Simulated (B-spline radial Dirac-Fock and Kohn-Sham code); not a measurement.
**The N5-O23O23 Auger spectrum of Sg⁺**

System: seaborgium as Sg⁺ in the configuration [Rn] 5f14 6d3 7s2 (predicted ground configuration).

These are calculated numbers from a radial finite-basis atomic code; the model is Dirac-Fock energy differences between relaxed states, corrected for Breit and QED terms. The two-hole levels come from diagonalising the Coulomb interaction among the jj configurations; intensities are independent-particle Coulomb rates. Kinetic energies are from the vacuum level. Correlation and solid-state effects are left out. Open outer shells are spectators and are not coupled to the holes.

```
kinetic energy (eV)  J  leading jj holes (weight)  leading LS term (weight)  intensity (%)
              197.8  0                O2O2 (1.00)                ³P0 (0.65)            9.6
              342.4  2                O2O3 (1.00)                ¹D2 (0.68)           67.1
              345.7  1                O2O3 (1.00)                ³P1 (1.00)            3.3
              480.5  0                O3O3 (1.00)                ¹S0 (0.65)            2.4
              487.4  2                O3O3 (1.00)                ³P2 (0.68)           17.7
```

The strongest line, by its leading LS label ¹D2, lies at 342.4 eV. The mean weight of the leading component is 1.00 in jj and 0.73 in LS coupling, so jj labels describe these levels better.
